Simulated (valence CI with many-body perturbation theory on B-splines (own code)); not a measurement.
Level structure of Lr89+

Calculated by configuration interaction combined with many-body perturbation theory (CI+MBPT): four valence electrons over a frozen Dirac-Fock core [Ne], radial functions for each j: 9 s, 9 p, 8 d, 6 f, 3 g, 1 h, with the one-electron correlation potential Σ1, the two-electron term Σ2, the three-electron term Σ3, Breit, model QED; selected CI, second order for the rest, scaled by the run's own slope (own B-spline code, finite nucleus).

The last digits are not significant, and no measured levels were compared; by estimate large intervals hold to a few tenths of a per cent, small ones and those within an open d or f shell to about a per cent.

Levels 1 to 45 of 46, with energies above the lowest level, (3s^2 3p1/2^2) J=0. "Leading %" is the weight of the configuration and term that name the level; weights of strongly mixed levels are sums over their largest components and can fall short, so below about 35 % the name and the second component can differ from the true leading terms, or belong to a minority configuration. In the jj column 3d3/2^4 stands for four electrons in 3d with j = 3/2.

```
No.  Configuration  Term  J  E (Ry)  Leading %      g                    Leading jj  Second component
  1         3s²3p²    ³P  0    0.00         67                 3s^2 3p1/2^2 (100 %)    33 % 3s²3p² ¹S
  2         3s²3p²    ³P  1  137.14        100  1.476      3s^2 3p1/2 3p3/2 (100 %)                  
  3         3s²3p²    ¹D  2  138.05         66  1.137      3s^2 3p1/2 3p3/2 (100 %)    34 % 3s²3p² ³P
  4          3s3p³   ³P°  2  159.01         48  1.462       3s 3p1/2^2 3p3/2 (96 %)    23 % 3s3p³ ⁵S°
  5          3s3p³   ¹P°  1  161.37         22  1.023       3s 3p1/2^2 3p3/2 (69 %)    20 % 3s3p³ ³D°
  6        3s²3p3d   ³F°  2  161.78         73  0.752       3s^2 3p1/2 3d3/2 (97 %)  19 % 3s²3p3d ¹D°
  7        3s²3p3d   ³D°  1  167.86         35  0.912       3s^2 3p1/2 3d3/2 (69 %)  22 % 3s²3p3d ¹P°
  8        3s3p²3d    ³D  1  184.23         48  0.460      3s 3p1/2^2 3d3/2 (100 %)   33 % 3s3p²3d ⁵F
  9        3s3p²3d    ³D  2  185.13         30  1.082      3s 3p1/2^2 3d3/2 (100 %)   15 % 3s3p²3d ³F
 10        3s²3p3d   ³P°  2  191.42         48  1.266       3s^2 3p1/2 3d5/2 (99 %)  35 % 3s²3p3d ³D°
 11        3s²3p3d   ³F°  3  191.72         46  1.084      3s^2 3p1/2 3d5/2 (100 %)  31 % 3s²3p3d ¹F°
 12        3s3p²3d    ³D  3  213.36         39  1.312      3s 3p1/2^2 3d5/2 (100 %)   16 % 3s3p²3d ⁵D
 13        3s3p²3d    ³D  2  215.05         26  1.031      3s 3p1/2^2 3d5/2 (100 %)   23 % 3s3p²3d ³F
 14         3s²3p²    ³P  2  276.21         66  1.303           3s^2 3p3/2^2 (99 %)    34 % 3s²3p² ¹D
 15         3s²3p²    ¹S  0  278.48         66                  3s^2 3p3/2^2 (99 %)    32 % 3s²3p² ³P
 16          3s3p³   ³D°  2  294.74         50  1.496       3s 3p1/2 3p3/2^2 (94 %)    44 % 3s3p³ ⁵S°
 17          3s3p³   ³D°  3  296.99         95  1.291       3s 3p1/2 3p3/2^2 (95 %)                  
 18          3s3p³   ³P°  0  297.78         76              3s 3p1/2 3p3/2^2 (76 %)  23 % 3s²3p3d ³P°
 19          3s3p³   ¹D°  2  299.11         44  1.103       3s 3p1/2 3p3/2^2 (58 %)  21 % 3s²3p3d ³D°
 20          3s3p³   ³P°  1  299.52         22  1.220       3s 3p1/2 3p3/2^2 (66 %)  20 % 3s²3p3d ³P°
 21          3s3p³   ³P°  1  301.33         35  1.306       3s 3p1/2 3p3/2^2 (99 %)    26 % 3s3p³ ³S°
 22        3s²3p3d   ³F°  3  303.29         49  1.055       3s^2 3p3/2 3d3/2 (95 %)  38 % 3s²3p3d ¹F°
 23        3s²3p3d   ³P°  0  304.70         76              3s^2 3p3/2 3d3/2 (76 %)    24 % 3s3p³ ³P°
 24        3s²3p3d   ³P°  1  304.73         35  1.130       3s^2 3p3/2 3d3/2 (66 %)  26 % 3s²3p3d ³D°
 25          3s3p³   ¹D°  2  304.97         33  1.040       3s^2 3p3/2 3d3/2 (52 %)  29 % 3s²3p3d ³D°
 26        3s3p²3d    ⁵F  2  318.19         36  1.073   3s 3p1/2 3p3/2 3d3/2 (89 %)   16 % 3s3p²3d ³F
 27        3s3p²3d    ⁵D  0  318.72         77          3s 3p1/2 3p3/2 3d3/2 (97 %)   14 % 3s3p²3d ³P
 28        3s3p²3d    ⁵D  1  318.94         47  1.078  3s 3p1/2 3p3/2 3d3/2 (100 %)   24 % 3s3p²3d ⁵F
 29        3s3p²3d    ⁵F  3  319.59         39  1.095   3s 3p1/2 3p3/2 3d3/2 (99 %)   36 % 3s3p²3d ³F
 30        3s3p²3d    ³G  4  321.57         33  1.114   3s 3p1/2 3p3/2 3d3/2 (99 %)   23 % 3s3p²3d ¹G
 31            3p⁴    ³P  2  321.73         32  1.249   3s 3p1/2 3p3/2 3d3/2 (49 %)       16 % 3p⁴ ¹D
 32        3s3p²3d    ³F  2  322.90         48  0.899   3s 3p1/2 3p3/2 3d3/2 (82 %)    12 % 3s²3d² ³F
 33            3p⁴    ¹S  0  323.54         36               3p1/2^2 3p3/2^2 (54 %)       19 % 3p⁴ ³P
 34        3s3p²3d    ³D  3  324.10         26  1.108   3s 3p1/2 3p3/2 3d3/2 (99 %)   22 % 3s3p²3d ¹F
 35        3s3p²3d    ³P  1  324.71         24  1.349   3s 3p1/2 3p3/2 3d3/2 (99 %)   16 % 3s3p²3d ⁵P
 36        3s3p²3d    ³G  3  324.93         30  1.039   3s 3p1/2 3p3/2 3d3/2 (99 %)   18 % 3s3p²3d ³F
 37        3s3p²3d    ³D  1  325.07         44  1.025  3s 3p1/2 3p3/2 3d3/2 (100 %)   16 % 3s3p²3d ⁵P
 38        3s3p²3d    ³D  2  325.62         17  1.229   3s 3p1/2 3p3/2 3d3/2 (80 %)       12 % 3p⁴ ³P
 39         3s²3d²    ³F  2  327.91         22  0.978   3s 3p1/2 3p3/2 3d3/2 (49 %)   20 % 3s3p²3d ³F
 40        3s²3p3d   ³F°  4  327.94         99  1.223       3s^2 3p3/2 3d5/2 (99 %)                  
 41        3s3p²3d    ³D  1  328.46         36  0.993   3s 3p1/2 3p3/2 3d3/2 (99 %)   27 % 3s3p²3d ¹P
 42         3s²3d²    ³P  0  328.86         25                  3s^2 3d3/2^2 (38 %)       23 % 3p⁴ ¹S
 43        3s²3p3d   ¹D°  2  329.17         44  1.194       3s^2 3p3/2 3d5/2 (99 %)  43 % 3s²3p3d ³P°
 44        3s²3p3d   ³D°  3  331.24         68  1.203       3s^2 3p3/2 3d5/2 (98 %)  30 % 3s²3p3d ¹F°
 45         3s²3d²    ³F  2  332.29         33  0.889   3s 3p1/2 3p3/2 3d3/2 (48 %)   16 % 3s3p²3d ³F
```

The ionisation energy to 3s²3p ²P°1/2 of the next ion comes out as 15349 eV (NIST: 15300 ± 300 eV (theoretical)). All 46 levels together are meant to be complete up to 334.59 Ry.

Timing: the run behind this needed 25 s of wall time on one thread of Arm Neoverse V2. The host was shared, so the time is rough.
